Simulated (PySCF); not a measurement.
**Löwdin shares of the frontier orbitals**

Species: Cu(py)H, C5H6CuN (singlet state).
Cartesian coordinates in Å at the PBE0-D3(BJ)/def2-SVP level; atoms count from 1:
```
atom  x, y, z in Å
Cu1   -0.0187    0.0026   -2.8769
N2    -0.0014   -0.0034   -0.9302
C3     0.7872   -0.8494   -0.2528
C4     0.8258   -0.8852    1.1359
C5     0.0154   -0.0080    1.8522
C6    -0.8041    0.8711    1.1485
C7    -0.7820    0.8401   -0.2407
H8     1.4069   -1.5195   -0.8536
H9     1.4849   -1.5931    1.6420
H10    0.0222   -0.0096    2.9444
H11   -1.4569    1.5770    1.6649
H12   -1.4089    1.5125   -0.8320
H13   -0.0399    0.0128   -4.3796
```

Computed with TDDFT CAM-B3LYP/def2-SVPD, vertical, gas phase, core orbitals frozen in the response in PySCF.

Frontier orbitals with the atoms that hold most of them (Löwdin shares over 4%, at most four atoms; ? is withheld):

| orbital | ε (eV) | atoms |
| --- | --- | --- |
| HOMO-3 | -8.27 | Cu1 92% |
| HOMO-2 | -8.26 | Cu1 99% |
| HOMO-1 | -8.26 | Cu1 99% |
| HOMO | -6.87 | ? |
| LUMO | -0.92 | ? |
| LUMO+1 | -0.33 | C4 19%, C6 19%, C7 18%, C3 18% |
| LUMO+2 | 0.75 | Cu1 23%, C5 12%, C4 12%, C6 11% |

(1) Which atoms hold the LUMO, and with what shares?

(2) Which atoms hold the HOMO, and with what shares?

Answers

(1) C5 (bonded to 2 C and H) 24%; N2 (bonded to 2 C and Cu) 21%; C3 (bonded to C, N and H) 12%; C7 (bonded to C, N and H) 12%. By element: carbon 48% or more, nitrogen 21%.

(2) Cu1 (bonded to N and H) 68%; H13 (bonded to Cu) 27%.

Within 0.005 eV of a neighbour in this list lie HOMO-2/HOMO-1 (point group found: C2v); within a degenerate set the shares of single atoms can hang on how the components are chosen.

Task: The HOMO–LUMO gap is 5.95 eV. Where does the response calculation put the lowest singlet, and from which orbitals?

Result: S1 is at 3.31 eV (f = 0.0028), 2.64 eV below the gap, made of HOMO→LUMO (93%). Without the coupling terms of the response equations the lowest excitation would equal the gap.

Task: Give energy, strength and leading configuration of S1 and S2, and follow the Löwdin shares of the leading atoms from the occupied to the empty orbital.

Result: 
- S1 (3.31 eV, f 0.0028), HOMO→LUMO (93%): Cu1 68% → at most 12%, H13 27% → at most 12%, C5 at most 4% → 24%, N2 at most 4% → 21%; the Löwdin share of copper is 68% in HOMO and at most 12% in LUMO
- S2 (4.12 eV, f 0.0000), HOMO→LUMO+1 (96%): Cu1 68% → at most 18%, H13 27% → at most 18%, C4 at most 4% → 19%, C6 at most 4% → 19%; the Löwdin share of copper is 68% in HOMO and at most 18% in LUMO+1

The TDDFT CAM-B3LYP/def2-SVPD run behind this (13 atoms in its input) took 77 s on one thread of Arm Neoverse V1, with a peak memory of 1 GiB. The host was shared with other jobs.
